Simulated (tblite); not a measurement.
Species: C3H8GeS2Se.
Bonds: C1–C2, C2–S3 (double), C2–C4, C4–Se5, Se5–Ge6, Ge6–S7. Hydrogens: H8, H9, H10 on C1; H11, H12 on C4; H13, H14 on Ge6; H15 on S7.

Computed with GFN2-xTB (tblite), gas phase: L-BFGS steps from a force-field or distance-geometry start until the largest atomic force falls under 0.01 eV/Å.

Step 66: E = -602.0016 eV
```
atom  x, y, z in Å  |  force x, y, z in eV/Å
C1     -1.4923    0.6611   -0.4316   -0.017  -0.014   0.008
C2     -1.0497    0.6103    0.9915   -0.051  -0.023   0.005
S3     -0.9540    1.9579    1.9026    0.016  -0.007  -0.052
C4     -0.7333   -0.7112    1.5742    0.011   0.001   0.000
Se5     1.2491   -1.0684    1.5867   -0.002  -0.003  -0.021
Ge6     1.7909   -0.8898   -0.6964   -0.043   0.029  -0.045
S7      1.8648    1.1816   -1.4921    0.029  -0.012   0.007
H8     -2.5734    0.8112   -0.4645    0.014   0.031   0.035
H9     -1.2724   -0.2659   -0.9637    0.057   0.028   0.012
H10    -1.0335    1.5046   -0.9471   -0.040  -0.021   0.019
H11    -1.1979   -1.5403    1.0383    0.003   0.018   0.001
H12    -0.9755   -0.7504    2.6370   -0.026   0.001  -0.003
H13     3.1472   -1.5538   -0.8361    0.017  -0.011  -0.010
H14     0.8191   -1.6371   -1.6018    0.041  -0.008   0.040
H15     2.4066    1.6982   -0.3981   -0.009  -0.010   0.005
```

Step 67: E = -602.0024 eV
```
atom  x, y, z in Å  |  force x, y, z in eV/Å
C1     -1.4855    0.6615   -0.4334   -0.016  -0.009   0.007
C2     -1.0462    0.6111    0.9899   -0.040  -0.019   0.012
S3     -0.9450    1.9583    1.9006    0.012   0.008  -0.049
C4     -0.7344   -0.7099    1.5739    0.028  -0.009   0.007
Se5     1.2472   -1.0701    1.5875    0.009  -0.005  -0.039
Ge6     1.7880   -0.8912   -0.6976   -0.074   0.038  -0.031
S7      1.8633    1.1802   -1.4929    0.037  -0.003   0.027
H8     -2.5683    0.7952   -0.4670   -0.006   0.022   0.029
H9     -1.2490   -0.2598   -0.9681    0.045   0.027   0.007
H10    -1.0397    1.5144   -0.9435   -0.030  -0.012   0.009
H11    -1.2006   -1.5400    1.0421   -0.005   0.010  -0.021
H12    -0.9752   -0.7468    2.6362   -0.035   0.002   0.029
H13     3.1417   -1.5542   -0.8398    0.043  -0.028  -0.012
H14     0.8123   -1.6389   -1.5993    0.048  -0.008   0.039
H15     2.3871    1.6981   -0.3897   -0.016  -0.015  -0.015
```

Step 68: E = -602.0033 eV
```
atom  x, y, z in Å  |  force x, y, z in eV/Å
C1     -1.4782    0.6617   -0.4351   -0.016  -0.002   0.006
C2     -1.0428    0.6114    0.9884   -0.015  -0.008   0.017
S3     -0.9338    1.9587    1.8975    0.006   0.029  -0.038
C4     -0.7354   -0.7091    1.5740    0.029  -0.018   0.016
Se5     1.2449   -1.0725    1.5879    0.020  -0.006  -0.055
Ge6     1.7838   -0.8917   -0.6992   -0.068   0.032  -0.004
S7      1.8633    1.1785   -1.4942    0.040   0.014   0.041
H8     -2.5627    0.7768   -0.4693   -0.024   0.005   0.017
H9     -1.2211   -0.2520   -0.9728    0.023   0.021  -0.001
H10    -1.0478    1.5252   -0.9394   -0.017   0.002   0.003
H11    -1.2044   -1.5391    1.0459   -0.011  -0.002  -0.038
H12    -0.9759   -0.7425    2.6358   -0.039   0.000   0.052
H13     3.1359   -1.5557   -0.8444    0.050  -0.035  -0.011
H14     0.8058   -1.6405   -1.5958    0.041  -0.015   0.026
H15     2.3641    1.6987   -0.3805   -0.021  -0.019  -0.030
```

Task: Estimate the geometry and energy of step 69. (The exact step hangs on the optimiser's Hessian estimate; all steps are aligned on step 68, rigid shifts and turns removed.)

Result: E = -602.0041 eV, largest force 0.064 eV/Å
```
atom  x, y, z in Å  |  force x, y, z in eV/Å
C1     -1.4728    0.6620   -0.4361   -0.016   0.003   0.006
C2     -1.0401    0.6113    0.9874    0.014   0.006   0.017
S3     -0.9222    1.9591    1.8939    0.000   0.047  -0.024
C4     -0.7361   -0.7091    1.5742    0.014  -0.020   0.024
Se5     1.2430   -1.0746    1.5881    0.024  -0.006  -0.059
Ge6     1.7798   -0.8911   -0.6998   -0.026   0.013   0.020
S7      1.8662    1.1769   -1.4960    0.033   0.030   0.036
H8     -2.5588    0.7598   -0.4702   -0.033  -0.012   0.005
H9     -1.1964   -0.2442   -0.9766   -0.001   0.012  -0.011
H10    -1.0568    1.5345   -0.9361   -0.009   0.015   0.003
H11    -1.2081   -1.5381    1.0473   -0.008  -0.009  -0.041
H12    -0.9782   -0.7395    2.6358   -0.033  -0.006   0.054
H13     3.1314   -1.5586   -0.8487    0.034  -0.029  -0.006
H14     0.8006   -1.6409   -1.5906    0.023  -0.027   0.005
H15     2.3442    1.7004   -0.3740   -0.018  -0.017  -0.029
```

The energy changes by -0.0008 eV. The first-order estimate −F·Δx gives -0.0012 eV and the mean of the old and new forces, exact on a quadratic surface, -0.0008 eV. The step makes an angle of 82° with the force vector and moves no atom by more than 0.026 Å.

What follows is the cost of the whole relaxation. Hardware: one thread, Arm Neoverse N1 (aarch64), on a shared host. Cost: 1.7 s wall.
